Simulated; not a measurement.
Results of a calculation; reference values are marked as such.
All-electron atom: Hg V in [Kr] 4d10 4f14 5s1.5 5p6 5d8 6p0.5 (fractional occupations, a model configuration). Level of theory: Dirac Kohn-Sham, PBE, spin-unpolarised, spherical densities, finite nucleus; open shells are shared between the two j in proportion to 2j + 1; Fermi nuclear charge, rms radius 5.4648 fm (a radial shooting solver on a logarithmic mesh with Libxc functionals).

Normalised radial functions P(r) = r R(r) (large component), r in bohr:

```
   r/bohr * 5d3/2 (the largest magnitude, 0.993, reaches the edge; | marks zero)
0.0007313                             *
0.0008446                             *
0.0009833                             *
 0.001145                             *
 0.001333                             *
 0.001539                             *
 0.001792                             *
 0.002086                             *
 0.002428                             *
 0.002804                             *
 0.003265                             *
   0.0038                             *
 0.004424                             *
  0.00511                             *
 0.005948                             *
 0.006925                             *
 0.008062                             *
  0.00931                             *
  0.01084                             *
  0.01262                             *
  0.01469                             *
  0.01696                             |*
  0.01975                             |*
  0.02299                             |*
  0.02677                             |*
  0.03091                             | *
  0.03599                             |  *
  0.04189                             |   *
  0.04877                             |    *
  0.05632                             |     *
  0.06557                             |      *
  0.07633                             |       *
  0.08887                             |        *
   0.1026                             |        *
   0.1195                             |        *
   0.1391                             |      *
   0.1619                             |   *
    0.187                             *
   0.2177                        *    |
   0.2534                    *        |
    0.295                *            |
   0.3407               *             |
   0.3967                 *           |
   0.4618                      *      |
   0.5376                             *
   0.6209                             |       *
   0.7228                             |               *
   0.8415                             |                     *
   0.9796                             |                         *
    1.131                             |                          *
    1.317                             |                        *
    1.533                             |                    *
    1.785                             |                *
    2.061                             |           *
      2.4                             |       *
    2.794                             |   *
    3.252                             | *
    3.756                             |*
    4.373                             *
     5.09                             *
    5.926                             *
    6.844                             *
    7.968                             *
```

5d3/2: eigenvalue -61.671 eV, 2 radial nodes at r = 0.187, 0.538 bohr, <r> = 1.29 bohr, 90 % of the charge inside 1.93 bohr.

The run behind this took 0.17 s of wall time on one thread (processor not recorded).
